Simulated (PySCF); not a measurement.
Isomers of C7H8SSi, mass 152.012 u with the commonest isotopes. Method used: PBE0/pcSseg-1 in PySCF (dipole) on a GFN2-xTB geometry, gas phase. One conformer each, none proved a minimum here; rigid rotors.

Question: Order these by out-of-plane moment Σ m c² = (Ia + Ib − Ic)/2, largest first.
A. `[CH:1]#[C:2][C:3](=[C:4]=[S:5])[SiH2:6][CH:7]1[CH2:8][CH2:9]1` with C2–C3–Si6–C7 171°, C3–Si6–C7–C8 -163°
B. `[CH:1]#[C:2][C:3]#[C:4][C@H:5]1[CH2:6][SiH2:7][CH2:8][S:9]1` with C4–C5–C6–Si7 74°, C5–C6–Si7–C8 21°, C6–Si7–C8–S9 11°, Si7–C8–S9–C5 -33°
C. `[CH:1]#[C:2][SiH2:3]/[C:4]([C:5]#[CH:6])=[CH:7]\[S:8][CH3:9]` with C2–Si3–C4–C5 -100°, C4–C7–S8–C9 178°
D. `C(C1[SiH2]CC=1)#CC(C)=S`
E. `[CH:1]#[C:2][C:3]1([C:4]#[CH:5])[CH2:6][SiH2:7][CH2:8][S:9]1` with C2–C3–C6–Si7 -163°, C3–C6–Si7–C8 20°, C6–Si7–C8–S9 12°, Si7–C8–S9–C3 -33°

Answer: E (133.22 u·Å²), B (97.56 u·Å²), C (65.41 u·Å²), A (27.55 u·Å²), D (6.40 u·Å²).

Question: Order these by rotational constant C, largest first.
A. `[CH:1]#[C:2][C:3](=[C:4]=[S:5])[SiH2:6][CH:7]1[CH2:8][CH2:9]1` with C2–C3–Si6–C7 171°, C3–Si6–C7–C8 -163°
B. `[CH:1]#[C:2][SiH2:3]/[C:4]([C:5]#[CH:6])=[CH:7]\[S:8][CH3:9]` with C2–Si3–C4–C5 -100°, C4–C7–S8–C9 178°
C. `CC(=S)C#CC1=CC[SiH2]1`
D. `[CH:1]#[C:2][C:3]1([C:4]#[CH:5])[CH2:6][SiH2:7][CH2:8][S:9]1` with C2–C3–C6–Si7 -163°, C3–C6–Si7–C8 20°, C6–Si7–C8–S9 12°, Si7–C8–S9–C3 -33°
E. `[CH:1]#[C:2][C:3]#[C:4][C@H:5]1[CH2:6][SiH2:7][CH2:8][S:9]1` with C4–C5–C6–Si7 74°, C5–C6–Si7–C8 21°, C6–Si7–C8–S9 11°, Si7–C8–S9–C5 -33°

Answer: D (929.1 MHz), E (631.4 MHz), B (577.2 MHz), A (552.5 MHz), C (389.1 MHz).

Question: Order these by rotational constant A, largest first.
A. `[CH:1]#[C:2][SiH2:3]/[C:4]([C:5]#[CH:6])=[CH:7]\[S:8][CH3:9]` with C2–Si3–C4–C5 -100°, C4–C7–S8–C9 178°
B. `CC(=S)C#CC1=CC[SiH2]1`
C. `[CH:1]#[C:2][C:3](=[C:4]=[S:5])[SiH2:6][CH:7]1[CH2:8][CH2:9]1` with C2–C3–Si6–C7 171°, C3–Si6–C7–C8 -163°
D. `[CH:1]#[C:2][C:3]#[C:4][C@H:5]1[CH2:6][SiH2:7][CH2:8][S:9]1` with C4–C5–C6–Si7 74°, C5–C6–Si7–C8 21°, C6–Si7–C8–S9 11°, Si7–C8–S9–C5 -33°
E. `[CH:1]#[C:2][C:3]1([C:4]#[CH:5])[CH2:6][SiH2:7][CH2:8][S:9]1` with C2–C3–C6–Si7 -163°, C3–C6–Si7–C8 20°, C6–Si7–C8–S9 12°, Si7–C8–S9–C3 -33°

Answer: B (3019 MHz), D (1947 MHz), E (1694 MHz), C (1371 MHz), A (1234 MHz).

```tsv
SMILES	point group	Ia (u·Å²)	Ib (u·Å²)	Ic (u·Å²)	κ	μa (D)	μb (D)	μc (D)
C#C[SiH2]/C(C#C)=C\SC	C1	409.46	597.01	875.64	-0.18	2.34	0.20	0.82
C#CC(=C=S)[SiH2]C1CC1	C1	368.53	601.35	914.79	-0.30	1.58	0.38	0.01
CC(=S)C#CC1=CC[SiH2]1	near Cs	167.38	1144.18	1298.76	-0.96	3.62	2.26	0.03
C#CC1(C#C)C[SiH2]CS1	C1	298.31	512.06	543.93	-0.85	1.15	0.82	0.99
C#CC#C[C@H]1C[SiH2]CS1	C1	259.58	735.97	800.44	-0.92	0.45	1.56	0.24
```

Timing: 5 timed runs behind this (PBE0/pcSseg-1 NMR shielding; inputs of 17 atoms) took 24 to 71 s of wall time each (median 49 s), on one thread of various AMD EPYC and Arm Neoverse processors. The hosts were shared with other jobs, which can slow a run.
